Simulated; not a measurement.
`F[C]1=[CH][AlH]1` and `FC1=CB1` differ in one element.

PBE0-D4/def2-TZVP geometries, multiplicity 1.

```tsv
property	`F[C]1=[CH][AlH]1`
LUMO energy (ωB97M-V/def2-TZVPP) / eV	0.61
LUMO energy (B3LYP/def2-TZVPP) / eV	-1.19
HOMO–LUMO gap (PBE/def2-TZVPP) / eV	4.34
HOMO–LUMO gap (ωB97M-V/def2-TZVPP) / eV	10.17
zero-point energy (PBE0-D4/def2-TZVP) / kJ/mol	76.8
size of the dipole moment (B3LYP/def2-TZVPP) / D	2.27
```

(1) What does the change do to each property? (An estimate is asked.)

## Answers

(1) The calculation gave: 
```tsv
property	`FC1=CB1`	shift
LUMO energy (ωB97M-V/def2-TZVPP) / eV	1.75	1.14
LUMO energy (B3LYP/def2-TZVPP) / eV	-0.49	0.70
HOMO–LUMO gap (PBE/def2-TZVPP) / eV	5.83	1.49
HOMO–LUMO gap (ωB97M-V/def2-TZVPP) / eV	12.68	2.51
zero-point energy (PBE0-D4/def2-TZVP) / kJ/mol	92.5	15.7
size of the dipole moment (B3LYP/def2-TZVPP) / D	1.10	-1.17
```

With PBE0 the HOMO falls by 1.27 eV and the LUMO rises by 0.73 eV, so the gap widens by about 2.00 eV. PBE moves the HOMO by -1.08 eV and ωB97M-V by -1.38 eV. Dipoles are sizes alone; their direction can turn.

B3LYP here is the variant with VWN-RPA as its local correlation; programs differ in this.

Positive LUMOs are unbound, so they and the gaps depend on the basis.

Wall-clock times of runs on species here (6 atoms): PBE0-D4/def2-TZVPP single point (2 runs), 0.7 to 2 s each; PBE0-D4/def2-TZVP vibrational analysis (2 runs), 20 to 40 s each. They ran on 2 threads of AMD EPYC 9R45 or Arm Neoverse V1. The hosts were shared, so the times are rough. The program was a development build.
